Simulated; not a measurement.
Charge is removed step by step from the 6p level of Md2+, starting from [Rn] 5f13. Calculated with a radial shooting solver on a logarithmic mesh with Libxc functionals: scalar-relativistic Kohn-Sham, r2SCAN, spin-unpolarised, spherical densities, finite nucleus; meta-GGA in the generalised Kohn-Sham scheme; Fermi nuclear charge, rms radius 5.89 fm (estimated from 0.836 A^(1/3) + 0.57 fm). At the starting occupation the eigenvalue is -40.974 eV. Estimate the energy to remove one whole electron from this level, the eigenvalue at the end, and how far E(n) bends from a straight line.

Answer. Delta-SCF 47.227 eV; final eigenvalue -53.728 eV; the deviation from the straight line is -1.594 eV at 0.5 electron removed, the largest on the grid computed. Slater's transition state (half an electron removed) gives 47.268 eV. Integrating minus the eigenvalue over the occupation (Janak's theorem) gives 47.296 eV. In this scalar-relativistic scheme the density is built from large components alone, so the theorem holds only approximately. The mean slope of the eigenvalue, de/dn, is 12.8 eV per electron.

Timing: 11 timed runs behind this took 0.19 to 0.34 s of wall time each (median 0.25 s), on one thread (processor not recorded).
